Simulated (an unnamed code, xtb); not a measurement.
One start relaxed at several levels (xtb for GFN2-xTB, else the unnamed code in def2-TZVP; the unnamed code runs restricted): C2H8GaN, drawn as CC[NH][GaH2].

```xyz
12

C      0.6772    -0.7203     0.1657
N      0.3125    -0.2294    -1.1481
Ga    -0.4490     1.5881    -0.9229
C     -0.5050    -0.7997     1.1073
H      1.0860    -1.7451     0.0577
H      1.4928    -0.0809     0.5404
H      1.2117    -0.0859    -1.6571
H     -1.6158     1.9214    -2.0545
H      0.1144     2.6598    -0.2464
H     -0.1079    -0.6153     2.1386
H     -0.9218    -1.8219     1.1478
H     -1.2950    -0.0708     0.8715
```
Charge 0, spin multiplicity 1.

Bonds are judged by distance (1.2 times the sum of covalent radii, 1.32 for bridging hydrogen, 1.5 where pieces are held stiffly; atoms across a flat four-ring of two O, N, S or halogen bridges, and doubly bridged s-block atoms, are not joined).

```csv
level,first stationary point,lowering from it (kcal/mol),final structure,point group,C–C bonds (Å),C–N bonds (Å),Ga–N bonds (Å),lowest mode (cm⁻¹),"rough cost (core-s, shared machine)"
GFN2-xTB,minimum,0.0,same bonds,C1,1.528,1.459,1.813,59,-
PBE,minimum,0.0,same bonds,C1,1.530,1.456,1.832,67,500
PBE0,minimum,0.0,same bonds,C1,1.520,1.446,1.816,68,800
```

PBE: Another start of this set ends 21.4 kcal/mol lower at this level ([CH3][Ga]([CH3])[NH2]; C2v).
PBE0: Another start of this set ends 21.7 kcal/mol lower at this level ([CH3][Ga]([CH3])[NH2]; C2v).
